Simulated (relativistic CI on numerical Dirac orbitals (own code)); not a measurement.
Forbidden lines of No³⁸⁺

Computed by Dirac-Coulomb-Breit CI, orbitals from a KLI potential per configuration, a model potential for QED, unscaled Slater integrals (own radial code, finite nucleus).

Configurations in the expansion (outside the closed core [Kr] 4d10): 4f¹⁴5s²5p², 4f¹⁴5s5p³, 4f¹⁴5s²5p5d, 4f¹⁴5p⁴, 4f¹⁴5s²5d², 4f¹⁴5s²5p5f, 4f¹⁴5s5p²5d, 4f¹⁴5s²5p5g, 4f¹⁴5s5p²5f, 4f¹⁴5s²5f², 4f¹⁴5p²5d², 4f¹²5s²5p⁴, 4f¹⁴5p³5d, 4f¹³5s²5p³, 4f¹⁴5s²5d5f, 4f¹⁴5s5p²5g, 4f¹⁴5s5p5d², 4f¹⁴5s²5p6s, 4f¹³5s5p⁴, 4f¹⁴5s²5d6s, 4f¹⁴5s²5g², 4f¹⁴5p²5f², 4f¹⁴5s²5p6p, 4f¹⁴5s²5d5g, 4f¹⁴5p³5f, 4f¹⁴5s5p5d5f, 4f¹³5s5p³5d, 4f¹⁴5p³6s, 4f¹³5s²5p5d², 4f¹⁴5s²5f6s, 4f¹⁴5s5p5d6s, 4f¹³5s²5p²5d, 4f¹⁴5s5p²6s, 4f¹⁴5s²5p6d, 4f¹⁴5p²5g², 4f¹⁴5s²6s². Levels of other configurations are missing.

```
λ vac (Å)                  Lower                    Upper  Type   A (s⁻¹)  E lower (eV)  E upper (eV)
   24.632     4f¹⁴5s²5p² ³P2 [7]     4f¹³5s²5p³ ³F3 [400]    E2  1.56e+07       281.944       785.289
   24.851     4f¹⁴5s²5p² ³P1 [2]     4f¹³5s²5p³ ⁵F1 [128]    E2  5.78e+07       138.107       637.009
   25.423     4f¹⁴5s²5p² ³P2 [7]     4f¹³5s²5p³ ¹D2 [339]    E2  3.37e+07       281.944       769.635
   25.492     4f¹⁴5s²5p² ¹D2 [3]     4f¹³5s²5p³ ³G4 [120]    E2  1.49e+07       141.293       627.650
   25.639     4f¹⁴5s²5p² ³P2 [7]     4f¹³5s²5p³ ³F3 [322]    E2  1.27e+08       281.944       765.521
   25.670     4f¹⁴5s²5p² ³P2 [7]     4f¹³5s²5p³ ³F4 [321]    E2  2.12e+08       281.944       764.943
   25.796     4f¹⁴5s²5p² ¹S0 [9]     4f¹³5s²5p³ ¹D2 [339]    E2  1.17e+08       288.999       769.635
   25.810   4f¹⁴5s²5p5d ³F°2 [6]  4f¹³5s²5p²5d ³P°0 [303]    E2  2.20e+08       275.102       755.466
   25.830     4f¹⁴5s²5p² ¹D2 [3]     4f¹³5s²5p³ ¹D2 [115]    E2  1.35e+08       141.293       621.297
   82.027   4f¹³5s²5p³ ⁵F5 [100]     4f¹³5s²5p³ ³G5 [324]    M1  1.89e+07       615.530       766.679
   82.167     4f¹⁴5s²5p² ³P1 [2]       4f¹⁴5s²5p² ¹S0 [9]    M1  2.74e+07       138.107       288.999
   82.207   4f¹³5s²5p³ ³F4 [101]     4f¹³5s²5p³ ³G5 [324]    M1  5.77e+06       615.860       766.679
   83.940     4f¹⁴5s²5p² ¹D2 [3]       4f¹⁴5s²5p² ¹S0 [9]    E2  1.02e+07       141.293       288.999
   85.944    4f¹³5s²5p³ ³G5 [33]     4f¹³5s²5p³ ³H6 [111]    E2  3.75e+06       475.996       620.258
   85.944    4f¹³5s²5p³ ³G5 [33]     4f¹³5s²5p³ ³H6 [111]    M1  4.05e+06       475.996       620.258
   86.197     4f¹⁴5s²5p² ³P1 [2]       4f¹⁴5s²5p² ³P2 [7]    E2  2.70e+06       138.107       281.944
   86.197     4f¹⁴5s²5p² ³P1 [2]       4f¹⁴5s²5p² ³P2 [7]    M1  1.23e+07       138.107       281.944
   86.669    4f¹³5s²5p³ ³G4 [45]     4f¹³5s²5p³ ³H5 [137]    E2  3.72e+06       498.541       641.596
   86.669    4f¹³5s²5p³ ³G4 [45]     4f¹³5s²5p³ ³H5 [137]    M1  3.84e+06       498.541       641.596
   87.750     4f¹⁴5s²5p² ³P0 [1]       4f¹⁴5s²5p² ¹D2 [3]    E2  3.28e+06         0.000       141.293
   88.150     4f¹⁴5s²5p² ¹D2 [3]       4f¹⁴5s²5p² ³P2 [7]    E2  5.90e+06       141.293       281.944
   88.150     4f¹⁴5s²5p² ¹D2 [3]       4f¹⁴5s²5p² ³P2 [7]    M1  1.20e+07       141.293       281.944
   88.172    4f¹³5s²5p³ ³F4 [37]     4f¹³5s²5p³ ³H6 [111]    E2  2.27e+06       479.641       620.258
   88.856    4f¹³5s²5p³ ³G5 [33]     4f¹³5s²5p³ ⁵F5 [100]    M1  1.63e+07       475.996       615.530
   89.179   4f¹³5s²5p³ ³G4 [120]     4f¹³5s²5p³ ³G5 [324]    M1  7.70e+06       627.650       766.679
   89.774     4f¹⁴5s²5p² ³P0 [1]       4f¹⁴5s²5p² ³P1 [2]    M1  1.53e+07         0.000       138.107
   91.240    4f¹³5s²5p³ ³F4 [37]     4f¹³5s²5p³ ⁵F5 [100]    M1  6.98e+06       479.641       615.530
   91.907  4f¹⁴5s²5p5d ³P°2 [10]    4f¹⁴5s²5p5d ³F°4 [26]    E2  1.97e+06       307.557       442.459
   92.207  4f¹⁴5s²5p5d ³F°3 [11]    4f¹⁴5s²5p5d ³F°4 [26]    E2  1.21e+06       307.995       442.459
   92.207  4f¹⁴5s²5p5d ³F°3 [11]    4f¹⁴5s²5p5d ³F°4 [26]    M1  1.17e+07       307.995       442.459
```

Terms are leading LS components. Brackets give the number of a level in order of energy, since labels repeat. The list gives strong lines, with weight on those to low levels, among the lowest 400 of 3072 levels, so that lines to higher ones, which can be the strongest, are missing. Levels whose partners in the same complex of configurations lie outside the list can be far off, and so can their lines. Rates are taken at the computed energies, electric ones in the length gauge.

At this charge energies of transitions that change n are usually good to better than 1 %, and those within a shell (Δn = 0) to a few per cent.

LS names give the leading component of a level, which can be under half, so a name can repeat, a term be missing and a line seem to break the LS rules.

Run time: the run behind this took 4.9 s on one thread (processor not recorded).
